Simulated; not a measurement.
`C[SiH2]B(O)O` + `FB(F)C[SiH3]` → `C[SiH2]CB(F)F` + `OB(O)[SiH3]`  (redistribution)

Program: an electronic-structure code. Geometries: PBE0-D4/def2-TZVP. ΔE: electronic, gas phase. CBS: MP2 limit from def2 TZ/QZ plus the TZ coupled-cluster correction, frozen cores. DFT in def2-TZVPP. B3LYP here is the variant with VWN-RPA as its local correlation; programs differ in this. One conformer a species, not always the lowest.

Problem. Is it downhill or uphill in electronic energy at CCSD(T)/CBS, and by how much? (Best estimate.)

Solution. The calculation gave: Nearly level: ΔE = -0.02 eV.

Problem. What do these levels give: PBE0-D4, B3LYP-D4, ωB97M-V, PBE, r2SCAN, HF/def2-TZVPP, MP2/def2-TZVPP, CCSD/def2-TZVPP, CCSD(T)/def2-TZVPP, HF/def2-QZVPP, SCS-MP2/def2-QZVPP, MP2/CBS(def2)? (An estimate is asked.)

Solution. Computed: PBE0-D4 -0.01, B3LYP-D4 -0.03, ωB97M-V -0.02, PBE 0.00, r2SCAN 0.00, HF/def2-TZVPP -0.04, MP2/def2-TZVPP -0.02, CCSD/def2-TZVPP -0.02, CCSD(T)/def2-TZVPP -0.02, HF/def2-QZVPP -0.04, SCS-MP2/def2-QZVPP -0.01, MP2/CBS(def2) -0.02 eV.

Largest T1 diagnostic among the species: 0.014.

Wall-clock time of a run on species here: PBE0-D4/def2-TZVP vibrational analysis, 1.8 min. It ran on 2 threads of Arm Neoverse V2. Shared host; development build.
